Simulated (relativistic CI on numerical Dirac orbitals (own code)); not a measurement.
**Mc⁵⁶⁺: what numerical and physical settings do to a radial Dirac CI calculation**

Reference input:

```
atom Mc  Z=115  charge=56  electrons=59
nucleus A=290  rms_radius_fm=6.1036
hamiltonian dirac-coulomb  breit=on  qed=on  c_scale=1
orbitals kli  potential=per-configuration
slater_scale 1
correlation none
mixing on
grid step=0.0125 r_max=3.5
scf mixing=0.4 start=green max_iterations=150 tolerance=2e-08 node_fill=0.05
configurations
  [Kr] 4d10 4f13
  [Kr] 4d9 4f14
  [Kr] 4d10 4f12 5s
end
```

Computed lowest total energy -48754.70508 Ha, first excitation 356723.3 cm⁻¹, 31 SCF steps. Runs with settings changed; * marks those that are bad on purpose:

```csv
Changed,Outcome,Lowest level,ΔE (Ha),First excitation (cm⁻¹),SCF steps,Message
grid step 0.008,converged,4d10 4f13 2F°_7/2,-0.000239,356723.2,32,
Breit term off,converged,4d10 4f13 2F°_7/2,-87,365526.6,31,
"SCF mixing 0.7, Breit term off, Slater scale 0.5",converged,4d10 4f13 2F°_7/2,-87,364767.7,27,
start potential bare,converged,4d10 4f13 2F°_7/2,6.42e-09,356723.3,34,
Slater scale 0 *,converged,4d10 4f13 2F°_7/2,0.00296,355205.5,31,
configuration list: no such shell *,refused,,,,0,configuration [Kr] 4d10 4f12 2d: l must be smaller than n
```
